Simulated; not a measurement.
Input (B2PLYP/def2-TZVPD):

Input:
```yaml
crystal:
  periodic: [false, false, false]
  atoms:
    - {symbol: Ir, position_ang: [0.00000000, 0.00000000, 0.00000000]}
basis:
  gaussian:
    orbitals: def2-TZVPD
hamiltonian:
  xc: {name: B2PLYP}
total_charge: -1
magnetization: {spin_polarized: true, initial_magnetization: 2}
correlation: {electrons: outside_noble_gas}
scf: {lower_state_search: full}
```

End of the output:

```
mean field evaluation 96: about -2820.8501 eV, gradient 3.7e1 eV
mean field evaluation 128: about -2826.9031 eV, gradient 5.5e0 eV
mean field evaluation 160: about -2827.9132 eV, gradient 3.5e-2 eV
mean field evaluation 192: about -2828.9382 eV, gradient 7.4e0 eV
mean field evaluation 224: about -2829.5789 eV, gradient 2.5e-2 eV
mean field evaluation 256: about -2829.5789 eV, gradient 9.6e-4 eV
mean field evaluation 288: about -2827.5988 eV, gradient 7.6e-1 eV
mean field evaluation 320: about -2828.6607 eV, gradient 4.2e-1 eV
mean field evaluation 352: about -2827.4762 eV, gradient 2.2e0 eV
mean field evaluation 384: about -2829.5776 eV, gradient 1.3e-1 eV
mean field -2829.57889445 eV, -103.9851064136 hartree, gradient 3.5e-7 eV, S^2 2.007340; 25 other end points of the search recorded, 0 dependent functions left out
4 core orbitals not correlated
reference -2829.57898423 eV, -103.9851097129 hartree; 6, 4 occupied and 33, 35 virtual orbitals, 246 factors
second order -7.77391354 eV of doubles, -0.00000000 eV of singles
Total energy: -2831.67794088 eV, -104.0622449473 hartree
```
